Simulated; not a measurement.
One composition, many first guesses: [BHN]−. Multiplicity 1 throughout.

Atoms are numbered as in this geometry, which each start damages in one way:

```xyz
3

B     -0.0099    -0.0049    -0.0019
N      1.2453     0.0003     0.0139
H     -1.2354     0.0046    -0.0120
```
Charge -1, spin multiplicity 1.

Method: frozen-core MP2/def2-TZVPD, restricted.

```
                              start  first stationary point                             final structure  point group  ΔE (kcal/mol)
-  --------------------------------  ----------------------  ------------------------------------------  -----------  -------------
A     bond B1-N2 stretched by 1.4 A                 minimum                                  same bonds          C∞v            0.0
B  positions of B1 and N2 exchanged                 minimum  lost B–H; formed N–H (bonds: 1 B–N, 1 H–N)          C∞v           12.4
C    all coordinates scaled by 1.25                 minimum                                  same bonds          C∞v            0.0
D     bond B1-H3 stretched by 0.5 A                 minimum                                  same bonds          C∞v            0.0
E    all coordinates scaled by 0.88                 minimum                                  same bonds          C∞v            0.0
```

ΔE is the electronic energy of the final structure above the lowest one found. Bonds are judged by distance (1.2 times the sum of covalent radii, 1.32 for bridging hydrogen, 1.5 where pieces are held stiffly; atoms across a flat four-ring of two O, N, S or halogen bridges, and doubly bridged s-block atoms, are not joined). A few starts can't show that the lowest structure is among them.
